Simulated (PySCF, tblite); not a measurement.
C3H10FGeN.
Structure used (GFN2-xTB), in Å, numbered top down from 1:
```xyz
16
C3H10FGeN angstrom
C     -1.141    1.422   -0.198
N     -0.860    0.016   -0.403
C     -1.580   -0.824    0.530
Ge     0.808   -0.484   -0.946
C      2.268   -0.329    0.436
F      2.425    1.010    0.729
H     -2.210    1.606   -0.338
H     -0.863    1.764    0.806
H     -0.586    2.008   -0.929
H     -1.335   -0.600    1.576
H     -1.340   -1.869    0.332
H     -2.655   -0.681    0.397
H      1.132    0.419   -2.099
H      0.676   -1.925   -1.361
H      2.017   -0.831    1.373
H      3.235   -0.693    0.084
```

Jobs on this species (16 atoms, 76 electrons) with PySCF (density fitting) and tblite. Hardware of each: one thread, Arm Neoverse N1 (aarch64), shared host. Times come from a shared host and carry two figures at best.

| level and settings | work | basis functions | SCF cycles | wall time |
| --- | --- | --- | --- | --- |
| GFN2-xTB | Hessian by finite differences | – | – | – |
| PBE0/pcSseg-1 | shieldings, charges and field gradients | 176 | ? | ? |
| CAM-B3LYP/def2-SVPD | 8 singlets by full TDDFT, 3 Tamm–Dancoff triplets, polarisability | 221 | 11 | 1.7 min |
| GFN2-xTB | L-BFGS relaxation | – | – | – |

Fill in the missing figures.

- PBE0/pcSseg-1; shieldings, charges and field gradients: 50 s, 12 SCF cycles
